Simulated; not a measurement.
Stretching the Si1–I3 bond in FISi (SMILES F[Si]I) (multiplicity 1 held, fragments rigid). Energies count from the point at 2.513 Å.
Geometry at that point (charge 0, multiplicity 1):
```xyz
3

Si     0.7254     1.0195     1.1889
F      1.1609     2.1637     0.1435
I     -0.3888    -0.6367    -0.3384
```

R- and RO- levels are restricted; in cc, def2 and unpolarised 6-31G sets they are followed outwards from rest. Active spaces are followed from a long bond inwards. Levels need not reach the same state.

Cores are frozen in the correlated methods. Filled d and f shells under p-block atoms count as core.

Run with an electronic-structure code (Gaussian orbitals). Each number belongs to the level named beside it. In def2 rows elements past Kr take small-core potentials, without spin–orbit coupling.

R-PBE/def2-TZVPP gives 80.06 kcal/mol for the energy at R = 8.043 Å.

Q: Where do these levels fall relative to PBE: R-r2SCAN/def2-TZVPP, R-B3LYP/def2-TZVPP, R-wB97X-V/def2-TZVPP, R-MP2/def2-TZVPP, R-CCSD(T)/def2-TZVPP, SC-NEVPT2 on CASSCF(6,4)/def2-TZVPP, FIC-MRCISD+Q on CASSCF(6,4)/def2-TZVPP.

A: R-r2SCAN/def2-TZVPP 6.39; R-B3LYP/def2-TZVPP 6.79; R-wB97X-V/def2-TZVPP 39.51; R-MP2/def2-TZVPP 18.27; R-CCSD(T)/def2-TZVPP -110.78; SC-NEVPT2 on CASSCF(6,4)/def2-TZVPP -3.90; FIC-MRCISD+Q on CASSCF(6,4)/def2-TZVPP -7.21 kcal/mol. 4 of 7 lie above PBE; the widest gap is to R-CCSD(T)/def2-TZVPP. That curve has turned over and fallen below its own energy at 2.513 Å, which is a failure of restricted coupled cluster on a broken bond and not the bond's true energy.

Doubts at one or more of the structures used: a restricted determinant that unrestricted orbitals would lower (R-PBE/def2-TZVPP, R-r2SCAN/def2-TZVPP, R-B3LYP/def2-TZVPP, R-wB97X-V/def2-TZVPP, R-MP2/def2-TZVPP, R-CCSD(T)/def2-TZVPP); other coupled-cluster roots lie near (R-CCSD(T)/def2-TZVPP); T1 above 0.05 (R-CCSD(T)/def2-TZVPP); active orbitals that take no part (SC-NEVPT2 on CASSCF(6,4)/def2-TZVPP, FIC-MRCISD+Q on CASSCF(6,4)/def2-TZVPP).

The program is a first-principles code.
